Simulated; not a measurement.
A nudged elastic band was laid between two geometries of Cl2F2Ge + H2 (7 atoms, charge 0, multiplicity 1).

Computed with an electronic-structure code, RKS r2SCAN-D4/def2-SVP.

```
movable images  : 7
climbing image  : yes
spring          : 5.0 eV/Å²
optimiser       : quadratic models (default)
start path      : through a guess of the saddle point
force threshold : 0.05 eV/Å
iteration limit : 60
end points      : relaxed
```

Initial state:

```xyz
7
Properties=species:S:1:pos:R:3
Ge -0.085 -0.424 0.032
Cl -0.239 -0.720 2.117
Cl 1.890 -0.611 -0.690
F -0.704 1.123 -0.379
F -1.091 -1.553 -0.773
H 0.999 2.528 1.016
H 1.538 2.368 1.526
```

Final state:

```xyz
7
Properties=species:S:1:pos:R:3
Ge 0.253 0.708 -0.427
Cl 1.033 0.149 2.927
Cl 1.934 -0.495 -0.896
F -0.618 0.982 -1.887
F -0.845 -0.262 0.509
H 0.546 2.025 0.263
H 0.006 -0.395 2.359
```

Question: Which bonds break or form, and what moves?

Answer: Bonds broken: Ge1–Cl2, H6–H7. Bonds formed: Ge1–H6, Cl2–H7. Cl2F2Ge + H2 becomes ClF2GeH + ClH.

Question: What energy profile does the band end with?

Answer: The forces met the threshold. The highest image is number 3 of 0 to 8, 2.02 eV above the first end and 1.80 eV above the last; the last end lies 0.23 eV above the first. Neighbouring images differ by up to 1.3 eV, so the band resolves the path poorly. A vibrational analysis at the climbing image gives one clearly imaginary mode, 1024i cm⁻¹: a first-order saddle point. The orbitals stay closed-shell, which can raise the energy where a bond breaks towards radicals; this wasn't checked here.

```json
{"image": "0", "path coordinate (Å)": "0.00", "energy (eV)": "0.00", "Ge1–Cl2 (Å)": "2.11", "H6–H7 (Å)": "0.76", "Ge1–H6 (Å)": "3.29"}
{"image": "1", "path coordinate (Å)": "0.90", "energy (eV)": "0.09", "Ge1–Cl2 (Å)": "2.12", "H6–H7 (Å)": "0.76", "Ge1–H6 (Å)": "2.92"}
{"image": "2", "path coordinate (Å)": "1.80", "energy (eV)": "0.70", "Ge1–Cl2 (Å)": "2.17", "H6–H7 (Å)": "0.76", "Ge1–H6 (Å)": "2.33"}
{"image": "3", "path coordinate (Å)": "2.70", "energy (eV)": "2.02", "Ge1–Cl2 (Å)": "2.45", "H6–H7 (Å)": "0.98", "Ge1–H6 (Å)": "1.74"}
{"image": "4", "path coordinate (Å)": "3.60", "energy (eV)": "0.72", "Ge1–Cl2 (Å)": "3.07", "H6–H7 (Å)": "1.63", "Ge1–H6 (Å)": "1.53"}
{"image": "5", "path coordinate (Å)": "4.50", "energy (eV)": "0.41", "Ge1–Cl2 (Å)": "3.37", "H6–H7 (Å)": "2.52", "Ge1–H6 (Å)": "1.52"}
{"image": "6", "path coordinate (Å)": "5.41", "energy (eV)": "0.36", "Ge1–Cl2 (Å)": "3.42", "H6–H7 (Å)": "3.09", "Ge1–H6 (Å)": "1.52"}
{"image": "7", "path coordinate (Å)": "6.32", "energy (eV)": "0.31", "Ge1–Cl2 (Å)": "3.44", "H6–H7 (Å)": "3.27", "Ge1–H6 (Å)": "1.52"}
{"image": "8", "path coordinate (Å)": "7.22", "energy (eV)": "0.23", "Ge1–Cl2 (Å)": "3.49", "H6–H7 (Å)": "3.25", "Ge1–H6 (Å)": "1.52"}
```

Question: What is the geometry of the highest image?

Answer: 
```xyz
7
Properties=species:S:1:pos:R:3:forces:R:3
Ge 0.191 0.242 -0.010 0.02 -0.01 -0.01
Cl 0.596 -0.379 2.329 0.00 -0.02 0.02
Cl 2.045 -0.391 -0.810 -0.01 0.00 0.00
F -0.490 1.341 -1.169 0.00 0.00 0.00
F -1.076 -0.920 -0.056 -0.01 0.00 0.00
H 0.466 1.706 0.896 -0.01 0.00 0.00
H 0.576 1.112 1.667 0.00 0.01 -0.01
```

The run took 4.2 min on 4 threads of Arm Neoverse V2, with other jobs on the host, peak memory 0.22 GiB.
